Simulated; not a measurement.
Q: Name a neutral molecule of Br, C, Si and H with LUMO energy (PBE/def2-TZVPP) between -2.20 and -1.90 eV and HOMO energy (ωB97M-V/def2-TZVPP) between -9.25 and -8.95 eV (PBE0-D4/def2-TZVP geometry).

A: `BrC1[SiH2][SiH2]1` (-1.98 eV, -8.97 eV). Other molecules can fit too; these were computed, each in one conformer that needn't be the lowest.

Wall time of a run on this molecule: PBE0-D4/def2-TZVP vibrational analysis, 2.4 min. It ran on 4 threads of Arm Neoverse V1. Shared host; development build.
